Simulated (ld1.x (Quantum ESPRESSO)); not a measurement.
**indium: excitation energies, all-electron against PAW**

| Property | Result |
| --- | --- |
| Element | In (Z = 49) |
| Generator | ld1.x (Quantum ESPRESSO) 7.5 |
| Type | PAW |
| Functional | LDA (PZ) |
| Relativity | fully relativistic |
| Frozen core | [Ar] 3d10 |
| Valence charge | 21 |
| Reference configuration | 4s2 4p6 4d10 5s2 5p1 |
| Partial waves | 4s (bound): rcut 1.15, rcutus 1.25 bohr; 5s (bound): rcut 1.15, rcutus 1.25 bohr; 4p (bound): rcut 1.40, rcutus 1.55 bohr; 5p (bound): rcut 1.40, rcutus 1.55 bohr; 4d (bound): rcut 1.00, rcutus 1.30 bohr; 4d channel at 3.45 Ry: rcut 1.00, rcutus 1.30 bohr |
| Local potential | all-electron potential smoothed inside 1.10 bohr (lloc = -1) |
| Core correction | a·sin(br)/r model core, default radius (ld1.x builds one for every PAW set, though the input has nlcc=.false.) |
| Augmentation charge | BESSEL, radius 1.00 bohr |

Open shells are filled in proportion to 2j + 1 (rel_dist='average').

Energies are relative to the spin-unpolarised reference configuration 4s2 4p6 4d10 5s2 5p1; without spin polarisation the order of configurations can differ from experiment.

```csv
valence configuration,charge,ΔE all-electron (eV),error AE − PS (meV)
4s2 4p6 4d10 5s2 5p0,+1,5.606,+0.2
4s2 4p6 4d10 5s1 5p0,+2,25.267,+0.2
4s2 4p6 4d10 5s0 5p0,+3,54.007,+0.4
4s2 4p6 4d9 5s2 5p1,+1,25.216,+9.0
4s1 4p6 4d10 5s2 5p1,+1,127.329,+46
4s2 4p6 4d10 5s1 5p2,0,5.925,+0.9
4s2 4p6 4d10 5s2 5p0.5,+0.5,2.050,+0.1
```

Levels in the configuration 4s2 4p6 4d9 5s2 5p1:

```tsv
level	all-electron (eV)	pseudo (eV)
4s j=1/2	-133.903	-133.860
4p j=1/2	-97.005	-96.968
4p j=3/2	-90.176	-90.143
4d j=3/2	-32.674	-32.651
4d j=5/2	-31.752	-31.730
5s j=1/2	-17.724	-17.720
5p j=1/2	-10.772	-10.773
5p j=3/2	-10.217	-10.217
```

The ghost test of this file was not conclusive.

Cost: the calculation behind this took 2.1 s of wall time on one thread (processor not recorded).
